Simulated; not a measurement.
# Energy profile

The step: CH₆Si ([CH3][SiH3]) + CO₂ → C₂H₆O₂Si (CC(=O)O[SiH3]); bonds formed: Si1–O6, C2–C7; bonds broken: Si1–C2 (atoms numbered as in the saddle structure below).

Si1  (-0.868, -0.280, -0.791)
C2  (0.713, -0.501, 0.623)
H3  (-1.330, -1.613, -0.282)
H4  (-0.325, -0.552, -2.138)
H5  (-2.124, 0.504, -0.700)
O6  (0.029, 1.516, -0.785)
C7  (0.383, 1.351, 0.385)
O8  (0.617, 1.917, 1.385)
H9  (0.889, -1.347, -0.058)
H10  (1.730, -0.141, 0.805)
H11  (0.285, -0.855, 1.557)
(Å)

Electronic energies by CCSD(T) at an estimated basis limit (MP2 extrapolated from triple and quadruple zeta, plus CCSD(T) − MP2 in triple zeta), on PBE0-D4/def2-TZVP structures; C2H6O2Si, singlet; no counterpoise correction. Computed with an electronic-structure code (basis: def2-TZVPP and def2-QZVPP); correlated methods freeze the cores. Extrapolation: Hartree–Fock as exp(−7.88 √X), correlation as X^−2.97.

Q: Give the profile in kJ/mol, counted from the separated reactants. (Judge from chemistry; the value comes from the calculation.)

A: Computed:
```json
{"point": "separated: CH6Si (linked as [CH3][SiH3]; Si1, C2, H3, H4, H5, H9, H10, H11; singlet) + CO2 (linked as [O][C][O]; O6, C7, O8; singlet)", "kJ/mol": "0.0"}
{"point": "start structure", "kJ/mol": "-6.6"}
{"point": "saddle", "kJ/mol": "259.9"}
{"point": "end structure", "kJ/mol": "-37.7"}
```

No T1 diagnostic of these runs exceeds 0.018.

For scale, one of the runs: CCSD(T)/def2-TZVPP, 250 basis functions, launched by `dft run in.yaml --threads 4 --pin off --events-out ev --progress --plain --max-ram 9574MiB`. Hardware: 4 CPU threads of an Arm Neoverse V1, shared host. Wall time 3 min; peak host memory 5.5 GiB.
